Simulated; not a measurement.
Saddle point of CH6BBrO, closed shell (BH₂Br ([BH2][Br]) + CH₄O ([CH3][OH]) → CH₅BO ([BH2][O][CH3]) + HBr; bonds formed: Br2–H5; dative contacts that become bonds: B1–O6; bonds broken: B1–Br2, H5–O6), PBE0-D4/def2-TZVP structure:

```
10
angstrom
B -1.1057 0.1706 -0.5727
Br 0.6496 0.1507 -2.4076
H -1.7927 1.0116 -1.0511
H -1.4269 -0.9677 -0.4251
H 0.6252 0.7162 -0.8557
O -0.0155 0.6681 0.2436
C 0.6436 -0.2681 1.1044
H 1.4259 0.2692 1.6375
H -0.0801 -0.6706 1.8119
H 1.0765 -1.0800 0.5148
```

Energies are electronic, without zero-point energy. Barriers and step energies count from the start structure reached by relaxing down the imaginary mode; all methods use the PBE0-D4 structures, on which another method's saddle can fall below an end. Computed with an electronic-structure code (basis: def2-TZVPP, with def2-QZVPP for the basis limit); correlated methods freeze the cores. Filled d shells of the heavier atoms are correlated. The def2 sets are not built for correlating such inner shells, so the correlated values are less sure here. B3LYP uses VWN-RPA correlation. Extrapolation: Hartree–Fock as exp(−7.88 √X), correlation as X^−2.97.

```
      method  barrier (kcal/mol)  step energy (kcal/mol)
       SPW92               14.21                    5.20
      PBE-D4               15.21                    0.55
     BLYP-D4               14.37                   -4.27
   r2SCAN-D4               16.57                    1.18
      B97M-V                   ?                   -0.86
     PBE0-D4               18.59                    2.09
    B3LYP-D4               17.22                   -2.64
  r2SCAN0-D4               19.13                    2.37
    BHLYP-D4                   ?                   -1.32
CAM-B3LYP-D4               18.85                   -2.05
     wB97X-V               20.46                    0.74
     wB97M-V               20.04                    1.04
      B2PLYP               18.38                   -2.03
    PBE-QIDH               20.52                    2.91
  RPA on PBE                   ?                   -0.60
          HF               24.67                   -5.29
         MP2               19.70                    2.06
        CCSD               21.64                    0.00
     CCSD(T)               20.33                    0.63
```

Fill in the withheld barriers. (An estimate is asked for; the value comes from the calculation.)

The calculation gives: RPA on PBE 19.47; BHLYP-D4 20.77; B97M-V 19.94 kcal/mol. Each is the energy of the saddle less that of the start structure, by the same method.

For comparison, the barrier by CCSD(T) at an estimated basis limit (MP2 extrapolated from triple and quadruple zeta, plus CCSD(T) − MP2 in triple zeta) is 20.02 kcal/mol.

The T1 diagnostic stays at or below 0.011.

The step is the kind of ligand exchange by which a precursor binds to a hydroxyl group, or is hydrolysed, in atomic layer deposition of oxides.

Labels in which every atom is bracketed show which atoms are joined, not bond orders.

For scale, one of the runs: CCSD(T)/def2-TZVPP, 225 basis functions (an equivalent command: `dft run in.yaml --threads 4`). The run took 110 s on 4 CPU threads (shared host), with 3.9 GiB of host memory at its peak.
